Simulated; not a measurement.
Saddle point of CH7ClOSi, closed shell (SiH₃Cl ([SiH3][Cl]) + CH₄O ([CH3][OH]) → CH₅ClOSi ([CH3][O][SiH2][Cl]) + H₂; bonds formed: Si1–O7, H2–H6; bonds broken: Si1–H2, H6–O7), PBE0-D4/def2-TZVP structure:

| atom | x (Å) | y (Å) | z (Å) |
| --- | --- | --- | --- |
| Si1 | -0.5153 | -0.4835 | -1.0509 |
| H2 | 1.1079 | -0.3038 | -1.5816 |
| H3 | -0.2847 | -1.9191 | -0.7594 |
| H4 | -1.8089 | -0.1442 | -0.3867 |
| Cl5 | -1.1084 | -0.1283 | -3.0139 |
| H6 | 1.1965 | 0.1893 | -0.6016 |
| O7 | 0.3971 | 0.5664 | 0.1292 |
| C8 | 0.2830 | 0.5548 | 1.5494 |
| H9 | 0.6865 | 1.4869 | 1.9430 |
| H10 | -0.7759 | 0.4770 | 1.8020 |
| H11 | 0.8221 | -0.2956 | 1.9705 |

Energies are electronic, without zero-point energy. Barriers and step energies count from the start structure reached by relaxing down the imaginary mode; all methods use the PBE0-D4 structures, on which another method's saddle can fall below an end. Program: an electronic-structure code. Basis: def2-TZVPP, with def2-QZVPP for the basis limit. Cores are frozen in the correlated methods. B3LYP uses VWN-RPA correlation. Extrapolation: Hartree–Fock as exp(−7.88 √X), correlation as X^−2.97.

```tsv
method	barrier (kJ/mol)	step energy (kJ/mol)
SPW92	98.2	-44.6
PBE-D4	127.8	-53.0
BLYP-D4	?	-63.6
r2SCAN-D4	137.0	-62.1
B97M-V	146.7	-62.1
PBE0-D4	143.4	-53.1
B3LYP-D4	153.7	-62.3
r2SCAN0-D4	148.4	-60.1
BHLYP-D4	?	-62.4
CAM-B3LYP-D4	156.1	-61.3
wB97X-V	158.3	-58.0
wB97M-V	154.9	-57.9
B2PLYP	158.1	-63.2
PBE-QIDH	153.5	-58.1
RPA on PBE	163.5	-59.4
HF	219.5	-64.8
MP2	?	-66.7
CCSD	171.5	-59.1
CCSD(T)	161.5	-60.0
```

Question: Fill in the withheld barriers. (Judge from chemistry; the value comes from the calculation.)

Answer: The calculation gives: BLYP-D4 143.0; MP2 153.2; BHLYP-D4 172.3 kJ/mol. Each is the energy of the saddle less that of the start structure, by the same method.

For comparison, the barrier by CCSD(T) at an estimated basis limit (MP2 extrapolated from triple and quadruple zeta, plus CCSD(T) − MP2 in triple zeta) is 158.9 kJ/mol.

T1 diagnostic: at most 0.012.

Labels in which every atom is bracketed show which atoms are joined, not bond orders.

For scale, one of the runs: CCSD(T)/def2-TZVPP, 244 basis functions, launched by `dft run in.yaml --threads 4 --pin off --events-out ev --progress --plain --max-ram 9574MiB`. Time: 110 s of wall clock on 4 CPU threads of an Arm Neoverse V1; the host was shared. Peak host memory: 4.7 GiB.
